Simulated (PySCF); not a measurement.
# How methods differ on the ionisation energy of Po

Po [Xe] 4f14 5d10 6s2 6p4 [6p1/2^2 6p3/2^2, M_J = 2] → Po⁺ [Xe] 4f14 5d10 6s2 6p3 [6p1/2^2 6p3/2^1, M_J = 3/2], as a difference of total energies. All numbers are calculated (PySCF 2.14, the two-component X2C-1e Hamiltonian, in x2c-TZVPPall-2c with one added diffuse shell each of s, p, d, f type (12s12p10d4f, 126 functions)). Correlated levels: [Xe] 4f14 frozen; the 44 highest virtual spinors dropped. "Screened" scales the spin-orbit matrix elements by Boettger's factors to mimic the two-electron term; Breit and QED terms are absent.

```csv
method,ionisation energy (eV)
GHF (screened spin-orbit),7.569
GMP2 (screened spin-orbit),8.271
GCCSD (screened spin-orbit),8.230
GCCSD(T) (screened spin-orbit),8.257
```

Problem. How much does correlation contribute at GCCSD(T) (screened spin-orbit)?

Solution. 8.257 − (7.569) = 0.688 eV, measured against GHF (screened spin-orbit).

Errors of the correlated levels include the incompleteness of this basis and the frozen core.

The labels give the starting determinants; with spin-orbit coupling the two ends relaxed to ⟨J²⟩ = 6.03, ⟨L²⟩ = 3.00, ⟨S²⟩ = 1.89 and ⟨J²⟩ = 3.78, ⟨L²⟩ = 1.12, ⟨S²⟩ = 2.92.

For comparison: 8.418 eV (measured; NIST Atomic Spectra Database, ionization energies).
